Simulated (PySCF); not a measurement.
## Electron correlation in No(72+) (nobelium, charge +72)

Starting occupation: [Ar] 3d10 4s2. Calculation: PySCF 2.14, in an uncontracted even-tempered set (17 s from 6.5 bohr⁻², ratio 2.6; 15 p from 8.5 bohr⁻², ratio 2.6; 10 d from 8.5 bohr⁻², ratio 2.6; 6 f from 8.7 bohr⁻², ratio 2.8); X2C-1e with screened-nucleus spin-orbit coupling, Gaussian nucleus. Frozen: [Ar]; 12 electrons correlated; the 84 highest virtual spinors left out.

MP2 pair energies summed by pair of shells (mhartree):

```json
{"pair": "3d3/2-3d5/2", "energy": "-193.06", "share (%)": "34.4"}
{"pair": "3d5/2-3d5/2", "energy": "-136.86", "share (%)": "24.4"}
{"pair": "4s1/2-4s1/2", "energy": "-65.75", "share (%)": "11.7"}
{"pair": "3d5/2-4s1/2", "energy": "-65.03", "share (%)": "11.6"}
{"pair": "3d3/2-3d3/2", "energy": "-59.40", "share (%)": "10.6"}
{"pair": "3d3/2-4s1/2", "energy": "-41.32", "share (%)": "7.4"}
```

Total MP2 correlation energy: -561.42 mhartree.

The virtual space was cut to 68 spinors, which keep -542.61 of the -561.42 mhartree of MP2 correlation.

```tsv
level	correlation energy (mhartree)
CCSD	-547.55
(T)	-0.45
CCSD(T)	-548.00
```

Diagnostics: T1 = 6.2e-05, largest double amplitude 0.058.

Cost of the coupled-cluster step: 180 s of wall time on 1 thread of Neoverse-V1 (shared host), for 12 occupied and 68 virtual spinors.

The coupled-cluster values are those of the cut space; adding the MP2 remainder, -18.81 mhartree, estimates the full space.

At this charge the one-electron X2C treatment keeps the bare 1/r₁₂, with no two-electron picture change or Breit term. The effect here is smaller than on the frozen 1s shell.
